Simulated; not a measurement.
Results of a calculation; reference values are marked as such.
Question: Species: Th85+. Configuration: [He] 2s2 2p1. Code: a radial shooting solver on a logarithmic mesh with Libxc functionals. Model: scalar-relativistic Kohn-Sham, PBEsol, spin-polarised, spherical densities, finite nucleus; open shells are filled with parallel spins first (spin-orbit coupling, left out, can overturn this in heavy ions); Fermi nuclear charge, rms radius 5.7848 fm. Some entries of the table are withheld. Estimate them.

orbital,occ.,eigenvalue (Ry),<1/r> (bohr^-1),<r> (bohr)
1s up,1,-8901.461,(1),0.01407
1s down,1,-8899.423,(2),0.01406
2s up,1,-2220.034,(3),0.05736
2s down,1,-2216.125,(4),0.05740
2p up,1,-1987.421,24.38,0.05250
2p down,0,-1983.003,24.36,0.05255

Answer: 
(1) 1s up <1/r> (bohr^-1): 118.1
(2) 1s down <1/r> (bohr^-1): 118.1
(3) 2s up <1/r> (bohr^-1): 28.83
(4) 2s down <1/r> (bohr^-1): 28.80

Cost: the calculation behind this took 0.05 s of wall time on one thread (processor not recorded).
